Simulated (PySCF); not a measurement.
# At⁶⁷⁺: ionisation energy

At⁶⁷⁺ [Ar] (1S) → At⁶⁸⁺ [Ne] 3s2 3p5 (2P), as a difference of total energies. All numbers are calculated (PySCF 2.14, the spin-free X2C one-electron Hamiltonian (Gaussian nucleus), in an uncontracted even-tempered set (17 s from 21 bohr⁻², ratio 2.5; 13 p from 27 bohr⁻², ratio 2.5; 4 d from 110 bohr⁻², ratio 2.7; 4 f from 160 bohr⁻², ratio 2.7)). Correlated levels: outer shells: 1s2 frozen; virtual orbitals above 40 to 60 times the deepest correlated orbital energy dropped. The calculations carry no spin-orbit coupling.

| method | ionisation energy (eV) |
| --- | --- |
| UHF | 8243.7 |
| MP2 (outer shells) | 8244.9 |
| SCS-MP2 (outer shells) | 8244.7 |
| CCSD (outer shells) | 8244.9 |
| CCSD(T) (outer shells) | 8244.9 |

A first-order spin-orbit estimate (lowest level to lowest level, LS coupling) adds -205.9 eV.

Breit and QED terms and the two-electron picture change are absent.

For comparison: 8030 ± 40 eV (theoretical estimate listed by NIST; NIST Atomic Spectra Database, ionization energies).
